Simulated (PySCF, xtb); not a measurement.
C₃H₂F₄, SMILES F/C=C/C(F)(F)F.

Harmonic wavenumbers (cm⁻¹) from xtb with GFN2-xTB at its own minimum, in rising order: 43, 173, 176, 368, 377, 389, 499, 520, 624, 753, 853, 971, 1040, 1047, 1142, 1175, 1241, 1256, 1717, 3074, 3117.

What does PBE-D3(BJ)/def2-SVP in PySCF give at its own minimum? (An estimate is asked for; the answer gives what the named calculation found.)

80, 188, 192, 380, 402, 409, 544, 567, 677, 822, 866, 922, 1089, 1140, 1186, 1221, 1283, 1318, 1717, 3132, 3153. Paired by order, the mean absolute difference is 40 cm⁻¹ and the zero-point energies are 29.4 and 30.4 kcal/mol.
